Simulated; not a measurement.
Sg+, configuration [Rn] 5f14 6d3 7s2. Calculated with a radial shooting solver on a logarithmic mesh with Libxc functionals: scalar-relativistic Kohn-Sham, LDA (Slater exchange, Perdew-Wang correlation), spin-polarised, spherical densities, finite nucleus; open shells are filled with parallel spins first (spin-orbit coupling, left out, can overturn this in heavy ions); Fermi nuclear charge, rms radius 5.97 fm (estimated from 0.836 A^(1/3) + 0.57 fm).

Local quantities along the radius. ELF = 1/(1 + alpha^2) is the electron localisation function; alpha = (tau - tau_W)/tau_unif compares the Pauli kinetic energy density with that of the uniform gas (summed over spins); r v_xc is r times the local exchange-correlation potential of spin up (hartree bohr); -r V(r) is the screened charge that the Kohn-Sham potential of spin up presents (atomic units); 4 pi r^2 rho is in e/bohr. tau is taken from the large components.

| r (bohr) | ELF | alpha | r v_xc | -r V(r) | 4 pi r^2 rho |
|---|---|---|---|---|---|
| 0.001036 | 1.000 | 0.01928 | -0.1585 | 105.1 | 50.39 |
| 0.001416 | 0.999 | 0.02483 | -0.1956 | 104.8 | 69.26 |
| 0.001934 | 0.999 | 0.03379 | -0.2388 | 104.4 | 92.15 |
| 0.002642 | 0.998 | 0.04938 | -0.2873 | 103.8 | 117.5 |
| 0.003609 | 0.994 | 0.07908 | -0.3393 | 103.0 | 141.4 |
| 0.004931 | 0.980 | 0.1418 | -0.3909 | 102.0 | 158.2 |
| 0.006736 | 0.923 | 0.2883 | -0.4371 | 100.7 | 161.6 |
| 0.009276 | 0.704 | 0.6483 | -0.4756 | 98.88 | 150.9 |
| 0.01267 | 0.396 | 1.235 | -0.5138 | 96.65 | 138.9 |
| 0.01731 | 0.362 | 1.326 | -0.5823 | 93.82 | 147.6 |
| 0.02365 | 0.604 | 0.8096 | -0.6974 | 90.28 | 185.3 |
| 0.03231 | 0.751 | 0.5751 | -0.8165 | 85.91 | 217.1 |
| 0.04415 | 0.600 | 0.8165 | -0.8824 | 80.62 | 199.7 |
| 0.06031 | 0.349 | 1.366 | -0.9343 | 74.35 | 172.5 |
| 0.08239 | 0.573 | 0.8627 | -1.094 | 67.11 | 202.1 |
| 0.1126 | 0.674 | 0.6959 | -1.222 | 59.02 | 204.8 |
| 0.155 | 0.342 | 1.386 | -1.221 | 50.09 | 146.7 |
| 0.2118 | 0.586 | 0.8406 | -1.400 | 41.09 | 160.3 |
| 0.2893 | 0.664 | 0.7106 | -1.475 | 32.42 | 135.6 |
| 0.3952 | 0.293 | 1.552 | -1.318 | 24.60 | 68.67 |
| 0.54 | 0.600 | 0.8161 | -1.437 | 17.61 | 63.73 |
| 0.7377 | 0.566 | 0.8756 | -1.460 | 11.73 | 47.78 |
| 1.008 | 0.467 | 1.068 | -1.351 | 7.513 | 26.11 |
| 1.377 | 0.495 | 1.009 | -1.244 | 4.834 | 13.02 |
| 1.881 | 0.370 | 1.305 | -1.104 | 3.255 | 5.412 |
| 2.59 | 0.390 | 1.250 | -0.9662 | 2.359 | 2.287 |
| 3.539 | 0.431 | 1.149 | -0.7780 | 1.864 | 0.8059 |
| 4.834 | 0.158 | 2.306 | -0.5060 | 1.515 | 0.1374 |
| 6.604 | 0.007 | 11.68 | -0.2404 | 1.241 | 0.008003 |
| 9.023 | 0.000 | 168.5 | -0.07302 | 1.073 | 0.0001159 |

On this mesh the ELF has minima near r = 0.015, 0.060, 0.16, 0.40, 2.2 bohr, which separate the shells, and maxima near 0.032 (0.75), 0.097 (0.69), 0.25 (0.70), 0.63 (0.64), 1.4 (0.50), 3.0 (0.44).

Time and hardware: the calculation behind this took 0.34 s of wall time on one thread (processor not recorded).
